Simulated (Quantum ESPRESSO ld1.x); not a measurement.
Species: the thorium ion Th2+. Configuration: [Rn] 5f1 6d1 (the NIST ground configuration). All-electron calculation, Dirac Kohn-Sham, revPBE, spin-unpolarised, spherical densities, point nucleus; open shells are shared between the two j in proportion to 2j + 1. Program: ld1.x of Quantum ESPRESSO 7.5.

Radial electron density D(r) = 4 pi r^2 rho(r):

```
   r/bohr * D(r) (the largest magnitude, 173, reaches the edge; | marks zero)
 0.002633 |                    *
 0.003568 |                           *
 0.004874 |                                   *
 0.006659 |                                        *
 0.009097 |                                           *
  0.01233 |                                         *
  0.01684 |                                      *
  0.02301 |                                       *
  0.03119 |                                               *
   0.0426 |                                                      *
   0.0582 |                                                 *
  0.07951 |                                           *
   0.1078 |                                                   *
   0.1472 |                                               *
   0.2011 |                                *
   0.2748 |                                    *
   0.3724 |                               *
   0.5087 |               *
    0.695 |          *
   0.9495 |      *
    1.287 |   *
    1.758 | *
    2.402 |*
    3.255 *
    4.447 *
    6.075 *
    8.299 *
```

D(r) has 4 maxima, at r = 0.00917, 0.0436, 0.121, 0.302 bohr, and minima at 0.0187, 0.0770, 0.216 bohr, inside which lie 2.07, 10.97, 30.16 electrons.

The calculation behind this took 2 s (wall time) on one thread (processor not recorded).
